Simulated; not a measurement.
The bromine ion Br4+, configuration [Ar] 3d10 4s2 4d1 (not the ground configuration). Method: Dirac Kohn-Sham, PBE, spin-unpolarised, spherical densities, finite nucleus; open shells fill j = l - 1/2 first; Fermi nuclear charge, rms radius 4.1629 fm; computed with a radial shooting solver on a logarithmic mesh with Libxc functionals.

Spin-orbit splittings of the eigenvalues, e(l+1/2) - e(l-1/2), with zeta = 2 splitting/(2l+1) and mean radii in bohr:

shell,occ.,splitting (eV),zeta (eV),<r> j=l-1/2,<r> j=l+1/2
2p,6,47.53,31.69,0.1627,0.1666
3p,6,6.857,4.571,0.5558,0.5661
3d,10,1.098,0.4391,0.5820,0.5859
4d,1,0.09648,0.03859,2.198,2.205

Time and hardware: the run behind this took 0.09 s of wall time on one thread (processor not recorded).
